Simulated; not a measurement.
The numbers below are computed, except where a source is named.
Question: Code: a radial shooting solver on a logarithmic mesh with Libxc functionals. Model: scalar-relativistic Kohn-Sham, exchange-only LDA, spin-unpolarised, spherical densities, finite nucleus; Fermi nuclear charge, rms radius of each element as measured or else 0.836 A^(1/3) + 0.57 fm. Response by self-consistent Sternheimer equations with the Hartree and adiabatic exchange-only LDA kernel, the relativistic mass of each level held fixed and spin-orbit coupling left out. For heavy and open-shell atoms this level of theory can miss by tens of per cent. Estimate the static dipole polarisabilities of Rf2+ ([Rn] 5f14 7s2) and Ir ([Xe] 4f14 5d7 6s2) and the C6 coefficients of the three pairs.

Answer: alpha = 28.02 and 47.89 bohr^3; C6 = 243.4 (Rf2+-Rf2+), 355.7 (Rf2+-Ir), 529.1 (Ir-Ir) hartree bohr^6.

Cost: of two timed runs behind this, the shorter took 0.84 s of wall time and the longer 1 s, on one thread (processor not recorded).
